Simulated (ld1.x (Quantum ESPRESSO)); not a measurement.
**Fr (Z = 87): PAW pseudisation with PW91, scalar-relativistic reference atom.**

ld1.x (Quantum ESPRESSO) 7.5 input, shortened:

```
&input
   title='Fr', zed=87., rel=1, dft='PW91', iswitch=3,
   config='[Rn] 6d1 7s0 7p0'
 /
 &inputp
   pseudotype=3, lpaw=.true., tm=.true., lloc=-1, rcloc=3.40,
   nlcc=.true., new_core_ps=.true., rcore=3.75,
   which_augfun='BG', rmatch_augfun=3.20
 /
6
7S  1  0   0.00   0.00  3.55  3.80  0.0
7S  1  0   0.00   4.45  3.55  3.80  0.0
7P  2  1   0.00   0.00  3.60  4.05  0.0
7P  2  1   0.00   1.85  3.60  4.05  0.0
6D  3  2   1.00   0.00  4.00  4.25  0.0
6D  3  2   0.00   0.55  4.00  4.25  0.0
 &test
   configts(1)='6d1 7s0 7p0'
 /
```

**Question.** Does the generator finish with these settings?

**Answer.** Yes, a potential is produced.

**Question.** Is the overlap operator S = 1 + Σ q|β⟩⟨β| positive definite (Bessel basis up to 400 Ry)?

**Answer.** No: its lowest eigenvalue is -0.411, in the p channel, so the generalised eigenproblem breaks down once the basis is large enough.

Test run stopped at test 1 of 4 (negative rho).

The ghost test of this file was not conclusive. Its overlap operator is not positive definite in a basis up to 400 Ry (lowest eigenvalue s -0.18, p -0.41), so the file is unfit for use: the generalised eigenproblem breaks down once the basis is large enough, and its test numbers describe a broken file.

Time and hardware: the calculation behind this took 1.4 s on one thread (processor not recorded).
